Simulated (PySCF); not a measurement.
# Au(NCMe)(OAc) in a uniform electric field

Compound: Au(NCMe)(OAc), C4H6AuNO2 (singlet state).
Cartesian coordinates in Å at the PBE0-D3(BJ)/def2-SVP level; atoms count from 1:
```
atom  x, y, z in Å
Au1    0.2529    0.4061   -0.0180
N2     0.2325    0.4882    1.9415
C3     0.2031    0.5062    3.0938
C4     0.1621    0.5278    4.5394
H5     0.6040    1.4629    4.9127
H6     0.7296   -0.3236    4.9425
H7    -0.8800    0.4598    4.8840
O8     0.3244    0.4111   -2.0085
C9    -0.2390   -0.6057   -2.6117
C10   -0.1640   -0.4941   -4.1176
O11   -0.7846   -1.5340   -2.0490
H12   -0.4467   -1.4472   -4.5799
H13    0.8445   -0.1927   -4.4324
H14   -0.8582    0.2915   -4.4537
```

Level: CAM-B3LYP/def2-SVPD (PySCF); nuclei fixed, core orbitals frozen in the response. Permanent dipole (1.028, 2.483, 9.603) D (1 au = 2.5417 D). Static polarisability (au):

```
x    68.67   4.52   2.55
y     4.52  74.63   8.27
z     2.55   8.27 145.03
```

Only the terms in μ and α are kept: μ(F) = μ + αF and ΔE = −μ·F − ½ F·αF.

Q: A field of 0.003 au (0.154 V/Å) is applied along each axis in both senses. Find the induced dipole, the size of the total dipole and the two energy terms.

A: 
```json
{"field along": "+x", "induced x (D)": "0.524", "induced y (D)": "0.034", "induced z (D)": "0.019", "total size (D)": "10.067", "−μ·F (kJ/mol)": "-3.186", "−½F·αF (kJ/mol)": "-0.811"}
{"field along": "−x", "induced x (D)": "-0.524", "induced y (D)": "-0.034", "induced z (D)": "-0.019", "total size (D)": "9.904", "−μ·F (kJ/mol)": "+3.186", "−½F·αF (kJ/mol)": "-0.811"}
{"field along": "+y", "induced x (D)": "0.034", "induced y (D)": "0.569", "induced z (D)": "0.063", "total size (D)": "10.192", "−μ·F (kJ/mol)": "-7.694", "−½F·αF (kJ/mol)": "-0.882"}
{"field along": "−y", "induced x (D)": "-0.034", "induced y (D)": "-0.569", "induced z (D)": "-0.063", "total size (D)": "9.781", "−μ·F (kJ/mol)": "+7.694", "−½F·αF (kJ/mol)": "-0.882"}
{"field along": "+z", "induced x (D)": "0.019", "induced y (D)": "0.063", "induced z (D)": "1.106", "total size (D)": "11.057", "−μ·F (kJ/mol)": "-29.758", "−½F·αF (kJ/mol)": "-1.713"}
{"field along": "−z", "induced x (D)": "-0.019", "induced y (D)": "-0.063", "induced z (D)": "-1.106", "total size (D)": "8.892", "−μ·F (kJ/mol)": "+29.758", "−½F·αF (kJ/mol)": "-1.713"}
```

Q: For the field (0.0018, 0.0009, 0.0015) au, what is the induced dipole, and what angle does it make with the field?

A: αF = (0.334, 0.223, 0.584) D, at 19.4° to the field. The polarisability along this direction, F·αF/F², is 104.76 au, against a mean of 96.11 au.

Q: At what field along the permanent dipole would the induced dipole along it equal the permanent one, in this linear picture?

A: The polarisability along the dipole is 144.56 au, so F = 3.9233 au / 144.56 au = 0.0271 au = 1.40 V/Å; higher-order terms are ignored.

Q: What field makes μF equal to kT at 200 K?

A: kT = 0.6334 × 10⁻³ Eh, so F = 0.000161 au = 0.83 MV/cm.

Q: Induction energy −ᾱe²/2R⁴ of a unit charge at 9 Å, the molecule taken as a point?

A: R = 17.01 bohr, so the energy is −96.1/(2 × 17.01⁴) Eh = -1.51 kJ/mol. The charge–dipole term at its most favourable orientation, −μe/R², is -35.6 kJ/mol.

Isolated species at its PBE0-D3(BJ)/def2-SVP geometry, gas phase. Atoms past krypton carry effective core potentials; spin–orbit coupling is left out.

Run time: the TDDFT CAM-B3LYP/def2-SVPD run behind this (14 atoms in its input) took 4.5 min of wall time on one thread of Arm Neoverse V1, with a peak memory of 1.4 GiB. The host was shared with other jobs, which can slow a run.
